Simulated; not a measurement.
# Molecular dynamics of F3H5OSi2

Input:

```yaml
crystal:
  periodic: [false, false, false]
  atoms:
    - { symbol: Si, position_ang: [-0.732, -0.9583, -0.2091] }
    - { symbol: Si, position_ang: [-0.0377, 1.5371, -0.1442] }
    - { symbol: F, position_ang: [-0.4653, -2.1926, -1.1827] }
    - { symbol: F, position_ang: [-0.9444, -1.5402, 1.268] }
    - { symbol: F, position_ang: [-2.2799, -0.7577, -0.6336] }
    - { symbol: H, position_ang: [1.1885, 0.2178, 0.3858] }
    - { symbol: O, position_ang: [1.3068, -1.0205, 0.1514] }
    - { symbol: H, position_ang: [0.9728, 2.0186, 0.8472] }
    - { symbol: H, position_ang: [0.443, 1.9878, -1.4507] }
    - { symbol: H, position_ang: [-1.2316, 2.3015, 0.2056] }
    - { symbol: H, position_ang: [1.7798, -1.5935, 0.7622] }
magnetization:
  spin_polarized: true
basis:
  gaussian: { orbitals: STO-3G }
hamiltonian:
  xc: pbe0
md:
  timestep: 0.5
  n_steps: 150
  ensemble: nve
  temperature: 600.0
  initial_velocities: maxwell_boltzmann
  seed: 833878
```

Run as:

```bash
$ dft run input.yaml --threads 1 --pin off --max-ram 2048MiB --backend cpu --events-out ev --progress --plain --runs-dir out
```

It starts from a rough guess of a transition structure, not a stationary point.

Output, in part (one step line in 3, the closing report, with atoms numbered from 0):

```
md step     0: t =     0.00 fs  T =   600.0 K  F+E_penalty+E_count = -25688.13714996 eV  E_kin = 0.698004 eV  conserved = -25687.43914596 eV  (26 SCF iters)
md step     3: t =     1.50 fs  T =   994.3 K  F+E_penalty+E_count = -25688.60094590 eV  E_kin = 1.156700 eV  conserved = -25687.44424602 eV  (28 SCF iters)
md step     6: t =     3.00 fs  T =  1402.7 K  F+E_penalty+E_count = -25689.09061838 eV  E_kin = 1.631806 eV  conserved = -25687.45881195 eV  (26 SCF iters)
md step     9: t =     4.50 fs  T =   921.6 K  F+E_penalty+E_count = -25688.50168874 eV  E_kin = 1.072165 eV  conserved = -25687.42952394 eV  (27 SCF iters)
md step    12: t =     6.00 fs  T =  1475.9 K  F+E_penalty+E_count = -25689.18327223 eV  E_kin = 1.717025 eV  conserved = -25687.46624725 eV  (26 SCF iters)
md step    15: t =     7.50 fs  T =  1026.9 K  F+E_penalty+E_count = -25688.63977252 eV  E_kin = 1.194598 eV  conserved = -25687.44517425 eV  (28 SCF iters)
md step    18: t =     9.00 fs  T =   485.9 K  F+E_penalty+E_count = -25688.00234735 eV  E_kin = 0.565238 eV  conserved = -25687.43710984 eV  (28 SCF iters)
md step    21: t =    10.50 fs  T =   864.2 K  F+E_penalty+E_count = -25688.44865286 eV  E_kin = 1.005312 eV  conserved = -25687.44334063 eV  (28 SCF iters)
md step    24: t =    12.00 fs  T =  1438.1 K  F+E_penalty+E_count = -25689.13249435 eV  E_kin = 1.673000 eV  conserved = -25687.45949390 eV  (27 SCF iters)
md step    27: t =    13.50 fs  T =   919.1 K  F+E_penalty+E_count = -25688.50481436 eV  E_kin = 1.069172 eV  conserved = -25687.43564188 eV  (27 SCF iters)
md step    30: t =    15.00 fs  T =  1309.4 K  F+E_penalty+E_count = -25688.98879558 eV  E_kin = 1.523254 eV  conserved = -25687.46554121 eV  (28 SCF iters)
md step    33: t =    16.50 fs  T =  1043.5 K  F+E_penalty+E_count = -25688.65812731 eV  E_kin = 1.213995 eV  conserved = -25687.44413220 eV  (27 SCF iters)
md step    36: t =    18.00 fs  T =   764.9 K  F+E_penalty+E_count = -25688.33148085 eV  E_kin = 0.889837 eV  conserved = -25687.44164371 eV  (28 SCF iters)
md step    39: t =    19.50 fs  T =  1090.6 K  F+E_penalty+E_count = -25688.71445616 eV  E_kin = 1.268757 eV  conserved = -25687.44569942 eV  (27 SCF iters)
md step    42: t =    21.00 fs  T =  1389.9 K  F+E_penalty+E_count = -25689.06983033 eV  E_kin = 1.616936 eV  conserved = -25687.45289475 eV  (27 SCF iters)
md step    45: t =    22.50 fs  T =  1314.4 K  F+E_penalty+E_count = -25688.96517207 eV  E_kin = 1.529060 eV  conserved = -25687.43611245 eV  (28 SCF iters)
md step    48: t =    24.00 fs  T =  1814.0 K  F+E_penalty+E_count = -25689.57561788 eV  E_kin = 2.110320 eV  conserved = -25687.46529802 eV  (27 SCF iters)
md step    51: t =    25.50 fs  T =  1342.0 K  F+E_penalty+E_count = -25689.00056365 eV  E_kin = 1.561219 eV  conserved = -25687.43934428 eV  (27 SCF iters)
md step    54: t =    27.00 fs  T =  1236.8 K  F+E_penalty+E_count = -25688.88503396 eV  E_kin = 1.438774 eV  conserved = -25687.44625985 eV  (27 SCF iters)
md step    57: t =    28.50 fs  T =  1417.9 K  F+E_penalty+E_count = -25689.09257932 eV  E_kin = 1.649509 eV  conserved = -25687.44306990 eV  (27 SCF iters)
md step    60: t =    30.00 fs  T =  1760.3 K  F+E_penalty+E_count = -25689.50171555 eV  E_kin = 2.047783 eV  conserved = -25687.45393243 eV  (27 SCF iters)
md step    63: t =    31.50 fs  T =  1643.1 K  F+E_penalty+E_count = -25689.35031137 eV  E_kin = 1.911472 eV  conserved = -25687.43883968 eV  (26 SCF iters)
md step    66: t =    33.00 fs  T =  1904.7 K  F+E_penalty+E_count = -25689.68291501 eV  E_kin = 2.215822 eV  conserved = -25687.46709349 eV  (25 SCF iters)
md step    69: t =    34.50 fs  T =  1206.7 K  F+E_penalty+E_count = -25688.83789921 eV  E_kin = 1.403774 eV  conserved = -25687.43412482 eV  (26 SCF iters)
md step    72: t =    36.00 fs  T =  1271.4 K  F+E_penalty+E_count = -25688.92993231 eV  E_kin = 1.479048 eV  conserved = -25687.45088473 eV  (26 SCF iters)
md step    75: t =    37.50 fs  T =  1296.6 K  F+E_penalty+E_count = -25688.95510153 eV  E_kin = 1.508423 eV  conserved = -25687.44667894 eV  (27 SCF iters)
md step    78: t =    39.00 fs  T =  1167.8 K  F+E_penalty+E_count = -25688.80365686 eV  E_kin = 1.358508 eV  conserved = -25687.44514854 eV  (25 SCF iters)
md step    81: t =    40.50 fs  T =  1328.5 K  F+E_penalty+E_count = -25688.98971873 eV  E_kin = 1.545447 eV  conserved = -25687.44427142 eV  (26 SCF iters)
md step    84: t =    42.00 fs  T =  1472.0 K  F+E_penalty+E_count = -25689.17302569 eV  E_kin = 1.712470 eV  conserved = -25687.46055566 eV  (26 SCF iters)
md step    87: t =    43.50 fs  T =   871.2 K  F+E_penalty+E_count = -25688.44895254 eV  E_kin = 1.013491 eV  conserved = -25687.43546138 eV  (27 SCF iters)
md step    90: t =    45.00 fs  T =  1118.3 K  F+E_penalty+E_count = -25688.75201805 eV  E_kin = 1.300987 eV  conserved = -25687.45103076 eV  (26 SCF iters)
md step    93: t =    46.50 fs  T =  1176.1 K  F+E_penalty+E_count = -25688.81257034 eV  E_kin = 1.368166 eV  conserved = -25687.44440410 eV  (28 SCF iters)
md step    96: t =    48.00 fs  T =  1301.6 K  F+E_penalty+E_count = -25688.96041618 eV  E_kin = 1.514258 eV  conserved = -25687.44615845 eV  (28 SCF iters)
md step    99: t =    49.50 fs  T =  1635.4 K  F+E_penalty+E_count = -25689.34782283 eV  E_kin = 1.902553 eV  conserved = -25687.44526995 eV  (26 SCF iters)
md step   102: t =    51.00 fs  T =  1802.3 K  F+E_penalty+E_count = -25689.56072013 eV  E_kin = 2.096734 eV  conserved = -25687.46398582 eV  (26 SCF iters)
md step   105: t =    52.50 fs  T =  1046.7 K  F+E_penalty+E_count = -25688.64623135 eV  E_kin = 1.217623 eV  conserved = -25687.42860787 eV  (27 SCF iters)
md step   108: t =    54.00 fs  T =  1601.0 K  F+E_penalty+E_count = -25689.31780689 eV  E_kin = 1.862516 eV  conserved = -25687.45529066 eV  (26 SCF iters)
md step   111: t =    55.50 fs  T =  1683.0 K  F+E_penalty+E_count = -25689.40550620 eV  E_kin = 1.957917 eV  conserved = -25687.44758880 eV  (27 SCF iters)
md step   114: t =    57.00 fs  T =  1596.3 K  F+E_penalty+E_count = -25689.29711087 eV  E_kin = 1.857060 eV  conserved = -25687.44005131 eV  (28 SCF iters)
md step   117: t =    58.50 fs  T =  1962.6 K  F+E_penalty+E_count = -25689.73475499 eV  E_kin = 2.283142 eV  conserved = -25687.45161291 eV  (28 SCF iters)
md step   120: t =    60.00 fs  T =  1770.2 K  F+E_penalty+E_count = -25689.51459069 eV  E_kin = 2.059322 eV  conserved = -25687.45526915 eV  (28 SCF iters)
md step   123: t =    61.50 fs  T =  1194.7 K  F+E_penalty+E_count = -25688.82350936 eV  E_kin = 1.389865 eV  conserved = -25687.43364420 eV  (28 SCF iters)
md step   126: t =    63.00 fs  T =  1642.5 K  F+E_penalty+E_count = -25689.36562926 eV  E_kin = 1.910749 eV  conserved = -25687.45488035 eV  (28 SCF iters)
md step   129: t =    64.50 fs  T =  1500.2 K  F+E_penalty+E_count = -25689.19261030 eV  E_kin = 1.745293 eV  conserved = -25687.44731685 eV  (28 SCF iters)
md step   132: t =    66.00 fs  T =  1264.4 K  F+E_penalty+E_count = -25688.90920526 eV  E_kin = 1.470921 eV  conserved = -25687.43828468 eV  (29 SCF iters)
md step   135: t =    67.50 fs  T =  1683.8 K  F+E_penalty+E_count = -25689.40992225 eV  E_kin = 1.958857 eV  conserved = -25687.45106543 eV  (28 SCF iters)
md step   138: t =    69.00 fs  T =  1596.6 K  F+E_penalty+E_count = -25689.31653981 eV  E_kin = 1.857385 eV  conserved = -25687.45915447 eV  (27 SCF iters)
md step   141: t =    70.50 fs  T =   828.6 K  F+E_penalty+E_count = -25688.39171648 eV  E_kin = 0.963927 eV  conserved = -25687.42778994 eV  (27 SCF iters)
md step   144: t =    72.00 fs  T =  1455.1 K  F+E_penalty+E_count = -25689.15183449 eV  E_kin = 1.692722 eV  conserved = -25687.45911231 eV  (29 SCF iters)
md step   147: t =    73.50 fs  T =  1424.1 K  F+E_penalty+E_count = -25689.09946716 eV  E_kin = 1.656729 eV  conserved = -25687.44273821 eV  (28 SCF iters)
md step   150: t =    75.00 fs  T =  1516.5 K  F+E_penalty+E_count = -25689.21168398 eV  E_kin = 1.764150 eV  conserved = -25687.44753406 eV  (25 SCF iters)
Total energy: -25689.21170135 eV, -944.0611172514 hartree
Atom 0 at    -1.040851    -0.819875    -0.198758 Å, force     0.103143     1.928828     1.108683 eV/Å
Atom 1 at    -0.147597     1.477896    -0.187828 Å, force    -0.949850    -0.711201    -1.841509 eV/Å
Atom 2 at    -0.178313    -1.831439    -1.161509 Å, force    -0.437829     0.072920     0.052182 eV/Å
Atom 3 at    -0.930004    -1.422559     1.358780 Å, force    -0.395286     0.172482    -1.298796 eV/Å
Atom 4 at    -2.661112    -0.851416    -0.703199 Å, force     1.844451    -0.166620     0.585096 eV/Å
Atom 5 at     2.744186    -1.707563     0.851398 Å, force     2.139873    -1.197648     1.345701 eV/Å
Atom 6 at     2.020751    -1.441607     0.252831 Å, force    -2.218952    -2.283548    -5.321067 eV/Å
Atom 7 at     1.043391     1.904366     0.495721 Å, force     0.000535    -0.445788     0.694070 eV/Å
Atom 8 at     0.299986     1.723909    -1.583358 Å, force    -0.589418    -0.189777     0.741072 eV/Å
Atom 9 at    -1.191567     2.496696     0.081505 Å, force     0.551612    -0.749647    -0.062222 eV/Å
Atom 10 at     2.096471    -2.266611    -0.576266 Å, force    -0.048279     3.569999     3.996789 eV/Å
Dipole moment:     0.258108    -0.218474     0.038281 e Å
```

All steps were run. The conserved energy stayed within 2.6 meV per atom of its start (net change -0.76 meV per atom), so there is no drift, though single steps change it by up to 22 meV in the whole system, a sign of fast motions only just resolved. The kinetic energy rose, since the run started high on the potential surface and went downhill. It ends in pieces (F3H3Si2 + H2O), so much of that is their flight and rotation, not heat. A run of 0.075 ps of so small a system gives no equilibrium averages. The orbitals were unrestricted but ended closed-shell. Limits of this set-up: minimal basis.

The planned step would form Si1–O7, Si2–H6 and break Si1–Si2, H6–O7. These pairs go: Si1–O7 2.07 → 3.16 Å, Si2–H6 1.88 → 4.43 Å, Si1–Si2 2.59 → 2.47 Å, H6–O7 1.27 → 0.98 Å. In the last frame they stand as before the step (other bonds may differ from the relaxed reactants and products). It ends as F3H3Si2 + H2O. Pairs count as bonded within 1.25 times the sum of covalent radii (0.12 Å more for H–H).

Last frame:

```xyz
11
Properties=species:S:1:pos:R:3
Si -1.041 -0.820 -0.199
Si -0.148 1.478 -0.188
F -0.178 -1.831 -1.161
F -0.930 -1.423 1.359
F -2.661 -0.851 -0.703
H 2.744 -1.708 0.851
O 2.021 -1.442 0.253
H 1.043 1.904 0.496
H 0.300 1.724 -1.583
H -1.192 2.497 0.082
H 2.096 -2.267 -0.576
```

The run took 9.9 min on 1 thread of Arm Neoverse V2 (shared host), peak memory 0.17 GiB.
